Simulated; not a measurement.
Reactions of CH7FN2Si, SMILES `NC[SiH](N)F`.

Calculated with an electronic-structure code (gas phase, PBE0-D4/def2-TZVP geometries, no zero-point term in ΔE). CCSD(T)/CBS is the MP2 limit (def2-TZVPP, def2-QZVPP) plus CCSD(T) − MP2 in def2-TZVPP, frozen cores. This one scheme is used for every species, atoms too. Functionals use def2-TZVPP. No spin–orbit coupling; open shells (•) take unrestricted orbitals. Spin–orbit coupling would lower the free atoms: a little for C, F, Si. Each species was taken in one conformer, which may not be the lowest.

```csv
reaction,ωB97X-V (kJ/mol),PBE0-D4 (kJ/mol),PBE-D4 (kJ/mol),MP2/CBS(def2) (kJ/mol)
`NC[SiH](N)F` + dimethylamine → `CN(C)[SiH](N)F` + CH₃NH₂,-73,-72,-69,-80
`NC[SiH](N)F` + H₂O → `N[SiH](O)F` + CH₃NH₂,-116,-110,-106,-116
`NC[SiH](N)F` + `BO` → `BOCN` + `N[SiH2]F`,42,47,44,52
`NC[SiH](N)F` → C• + F• + 7 H• + 2 N• + Si•,4416,4376,4462,4464
`NC[SiH](N)F` + H–F → `N[SiH](F)F` + CH₃NH₂,-158,-149,-145,-156
`NC[SiH](N)F` + H₂ → `NC[SiH2]N` + H–F,145,136,137,146
`NC[SiH](N)F` + H₂ → `NC[SiH2]F` + NH₃,57,55,56,63
`NC[SiH](N)F` + `N=CO` → `N=COCN` + `N[SiH2]F`,70,75,72,78
`NC[SiH](N)F` → CH₃NH₂ + `N[Si]F`,141,139,124,146
`NC[SiH](N)F` → `NCF` + `N[SiH]`,351,347,327,377
```

**Question.** Give the CCSD(T)/CBS values in the same order. (An estimate is asked.)

**Answer.** The calculation gave: -77, -116, 47, 4402, -157, 142, 57, 74, 133, 354 kJ/mol.

Largest T1 diagnostic: 0.015, for `N[SiH]`.

Wall-clock times of runs on species here (2 to 15 atoms): PBE-D4/def2-TZVPP single point (20 runs), 0.1 to 3.3 s each on 2 to 4 threads, plus one NVIDIA H100 GPU for one of the runs; PBE0-D4/def2-TZVP vibrational analysis (17 runs), 0.15 s to 3.4 min each on 2 to 4 threads. They ran on various AMD EPYC, Arm Neoverse and Intel Xeon processors (where recorded). Some hosts and some GPUs were shared, so the times are rough. The program was a development build.
